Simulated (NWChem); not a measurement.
System: GaH4OF; SMILES of its parts O.[F][GaH2]

Parts of the log:

```
             Northwest Computational Chemistry Package (NWChem) 7.3.0
             --------------------------------------------------------

                             Geometry "geometry" -> ""
                             -------------------------

 Output coordinates in angstroms (scale by  1.889725989 to convert to a.u.)

  No.       Tag          Charge          X              Y              Z
 ---- ---------------- ---------- -------------- -------------- --------------
    1 Ga                  31.0000     0.40721879    -0.39240635     0.00248550
    2 H                    1.0000     1.05234779    -0.60928435     1.41907050
    3 H                    1.0000     1.04987079    -0.61047235    -1.41877950
    4 F                    9.0000    -1.39355821    -0.49023935     0.00173550
    5 O                    8.0000    -0.14713821     1.69762665     0.03637950
    6 H                    1.0000    -1.11471121     1.58550565    -0.08769750
    7 H                    1.0000     0.10783979     2.62998865    -0.29629950

 Effective nuclear repulsion energy (a.u.)     209.9126920226

                                Z-matrix (autoz)
                                --------

 Units are Angstrom for bonds and degrees for angles

[...]

      ----------------------
      Optimization converged
      ----------------------

  Step       Energy      Delta E   Gmax     Grms     Xrms     Xmax
  ---- ---------------- -------- -------- -------- -------- --------
@   19   -2102.12653094 -5.5D-11  0.00000  0.00000  0.00002  0.00005
                                     ok       ok       ok       ok

                                Z-matrix (autoz)
                                --------

 Units are Angstrom for bonds and degrees for angles

[...]

 Rotational Constants
 --------------------
 A=   0.299471 cm-1  (  0.430863 K)
 B=   0.226279 cm-1  (  0.325557 K)
 C=   0.139129 cm-1  (  0.200171 K)

 Temperature                      =   298.15K
 frequency scaling parameter      =   1.0000

 Zero-Point correction to Energy  =   25.793 kcal/mol  (  0.041104 au)
 Thermal correction to Energy     =   29.145 kcal/mol  (  0.046445 au)
 Thermal correction to Enthalpy   =   29.737 kcal/mol  (  0.047389 au)

 Total Entropy                    =   72.683 cal/mol-K
   - Translational                =   39.928 cal/mol-K (mol. weight = 107.9503)
   - Rotational                   =   24.641 cal/mol-K (symmetry #  =        1)
   - Vibrational                  =    8.114 cal/mol-K

 Cv (constant volume heat capacity) =   18.139 cal/mol-K
   - Translational                  =    2.979 cal/mol-K
   - Rotational                     =    2.979 cal/mol-K
   - Vibrational                    =   12.180 cal/mol-K

[normal modes left out]

 ----------------------------------------------------------------------------
 Normal Eigenvalue ||           Projected Infra Red Intensities
  Mode   [cm**-1]  || [atomic units] [(debye/angs)**2] [(KM/mol)] [arbitrary]
 ------ ---------- || -------------- ----------------- ---------- -----------
    1       -0.000 ||    0.003672           0.085         3.580       0.488
    2       -0.000 ||    0.002174           0.050         2.119       0.289
    3       -0.000 ||    0.000149           0.003         0.145       0.020
    4        0.000 ||    0.000455           0.010         0.444       0.061
    5        0.000 ||    0.000279           0.006         0.272       0.037
    6        0.000 ||    0.001859           0.043         1.812       0.247
    7      205.232 ||    0.040988           0.946        39.957       5.451
    8      290.254 ||    0.024073           0.555        23.468       3.202
    9      341.007 ||    0.058955           1.360        57.472       7.841
   10      371.766 ||    0.035821           0.826        34.920       4.764
   11      509.693 ||    0.061352           1.415        59.809       8.160
   12      599.882 ||    0.102841           2.373       100.254      13.677
   13      636.036 ||    0.237005           5.468       231.044      31.521
   14      672.353 ||    0.040298           0.930        39.284       5.359
   15      730.648 ||    0.130273           3.005       126.996      17.326
   16      832.517 ||    0.207211           4.781       201.999      27.558
   17     1688.415 ||    0.083235           1.920        81.142      11.070
   18     1933.218 ||    0.154989           3.576       151.091      20.613
   19     1967.854 ||    0.159212           3.673       155.207      21.175
   20     3508.104 ||    0.134147           3.095       130.774      17.841
   21     3764.340 ||    0.100002           2.307        97.487      13.300
 ----------------------------------------------------------------------------
```

Level: B3LYP/6-31G* (spherical d). 

### Question
Reconstruct the input file.

### Answer
One answer among several that fit: the input that was run:
```
start job
memory heap 200 mb stack 900 mb global 1100 mb
geometry units angstroms noautosym
  Ga     0.424401    -0.383525    -0.001215
  H      1.069530    -0.600403     1.415370
  H      1.067053    -0.601591    -1.422480
  F     -1.376376    -0.481358    -0.001965
  O     -0.129956     1.706508     0.032679
  H     -1.097529     1.594387    -0.091398
  H      0.125022     2.638870    -0.300000
end
basis spherical
  * library 6-31g*
end
dft
  xc b3lyp
  grid fine
  iterations 150
end
driver
  maxiter 120
  tight
end
task dft optimize
task dft freq
```
